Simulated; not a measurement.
A set of 12 reactions (substitution), with CCSD(T)/CBS values in kJ/mol:

```csv
reaction,ΔE
`CC#C[SiH3]` + `BC(=C)S` → `BC(=C)SC` + `C#C[SiH3]`,32.2
`CNC[SiH2]Cl` + `O[SiH3]` → `[SiH3]OC[SiH2]Cl` + CH₃NH₂,28.1
`CC(=N)Cl` + `BO` → `BOC(=N)Cl` + CH₄,49.2
`C[CH2][ZnH]` + `[OH][Cd][Cl]` → `C[O][Cd][Cl]` + `[CH3][ZnH]`,47.1
`C[Si]1(Br)BC1` + `C=COCO` → `C=COCOC` + `Br[SiH]1BC1`,87.5
`CSC(O)[SiH3]` + `[OH][In]([OH])[Br]` → `C[O][In]([OH])[Br]` + `OC([SiH3])S`,63.8
`C=C[Si@@H](O)O[Si@@H](C)O` + `[GeH3][SeH]` → `C=C[Se][GeH3]` + `C[SiH](O)O[SiH2]O`,47.7
`C[SiH]1CS1` + `O[Si@@H](Cl)[Si@@H](O)Cl` → `CO[Si@H](Cl)[Si@H](O)Cl` + `C1[SiH2]S1`,101.6
`SCCCS` + NH₃ → `NCCS` + CH₃SH,37.1
`BN(C)CC` + `C=CS` → `C=CSCC` + `BNC`,-26.1
`CC[SiH](Cl)OC` + `[NH2][Ge][SH]` → `C[S][Ge][NH2]` + `CO[SiH](C)Cl`,7.3
`BSCO` + NH₃ → `BSCN` + H₂O,-8.6
```

Computed with an electronic-structure code on PBE0-D4/def2-TZVP structures; ΔE is electronic, products minus reactants. CCSD(T)/CBS adds triple-zeta CCSD(T) − MP2 to the extrapolated MP2 energy (def2 sets, frozen cores). This one scheme is used for every species. DFT in def2-TZVPP. B3LYP here is the variant with VWN-RPA as its local correlation; programs differ in this. Elements past krypton have def2 core potentials. For Br, Cd, Ge, In, Se outer-core shells are correlated without core-valence functions, which leaves a few kJ/mol of doubt a bond. Scalar relativity is left out up to krypton. One conformer a species, not always the lowest.

Task: Give the mean, mean absolute and largest difference (level minus CCSD(T)/CBS, kJ/mol) for: PBE0-D4, B2PLYP, r2SCAN, B3LYP, HF/def2-TZVPP, MP2/def2-TZVPP, CCSD/def2-TZVPP, CCSD(T)/def2-TZVPP, HF/def2-QZVPP, MP2/def2-QZVPP, SCS-MP2/def2-QZVPP, HF/CBS(def2), MP2/CBS(def2), CCSD/CBS(def2). (Best estimate.)

Result: The calculation gave: 
```json
{"level": "PBE0-D4", "mean": "-0.3", "mean absolute": "2.6", "largest": "8.1"}
{"level": "B2PLYP", "mean": "-2.4", "mean absolute": "4.4", "largest": "-7.5"}
{"level": "r2SCAN", "mean": "-1.0", "mean absolute": "3.9", "largest": "8.8"}
{"level": "B3LYP", "mean": "-3.8", "mean absolute": "7.1", "largest": "-12.1"}
{"level": "HF/def2-TZVPP", "mean": "-5.2", "mean absolute": "10.3", "largest": "-16.5"}
{"level": "MP2/def2-TZVPP", "mean": "1.1", "mean absolute": "2.7", "largest": "-6.1"}
{"level": "CCSD/def2-TZVPP", "mean": "-0.9", "mean absolute": "3.8", "largest": "-5.3"}
{"level": "CCSD(T)/def2-TZVPP", "mean": "-1.0", "mean absolute": "2.8", "largest": "-4.8"}
{"level": "HF/def2-QZVPP", "mean": "-5.3", "mean absolute": "10.4", "largest": "-16.6"}
{"level": "MP2/def2-QZVPP", "mean": "1.6", "mean absolute": "3.9", "largest": "7.0"}
{"level": "SCS-MP2/def2-QZVPP", "mean": "-0.8", "mean absolute": "1.2", "largest": "-5.2"}
{"level": "HF/CBS(def2)", "mean": "-5.3", "mean absolute": "10.4", "largest": "-16.6"}
{"level": "MP2/CBS(def2)", "mean": "2.1", "mean absolute": "4.9", "largest": "8.7"}
{"level": "CCSD/CBS(def2)", "mean": "0.0", "mean absolute": "1.3", "largest": "2.4"}
```

The largest T1 diagnostic in the set is 0.016, for `C[O][Cd][Cl]` (customary mark 0.02).

CCSD(T)/CBS is a level of theory with its own doubt, and the functionals carry their triple-zeta basis error, so these figures describe this set and don't rank the functionals.

Wall-clock times of runs on species here (3 to 18 atoms): PBE0-D4/def2-TZVPP single point (47 runs), 0.2 to 38 s each on 2 to 4 threads, plus one NVIDIA H100 GPU for 7 of the runs; CCSD(T)/def2-QZVPP single point (8 runs), 1.4 s to 5.6 min each on 2 to 4 threads, plus one NVIDIA H100 GPU for 2 of the runs; MP2/def2-QZVPP single point (37 runs), 3.2 to 73 s each on 2 to 4 threads, plus one NVIDIA H100 GPU for 8 of the runs; PBE0-D4/def2-TZVP relaxation (47 runs), 0.8 s to 2.7 min each on 2 to 4 threads, plus one NVIDIA H100 GPU for 10 of the runs; CCSD(T)/def2-TZVPP single point (45 runs), 0.3 s to 14 min each on 2 to 4 threads, plus one NVIDIA H100 GPU for 10 of the runs; PBE0-D4/def2-TZVP vibrational analysis (31 runs), 0.8 s to 17 min each on 2 to 4 threads. They ran on various AMD EPYC, Arm Neoverse and Intel Xeon processors (where recorded). Some hosts and some GPUs were shared, and the program was a development build.
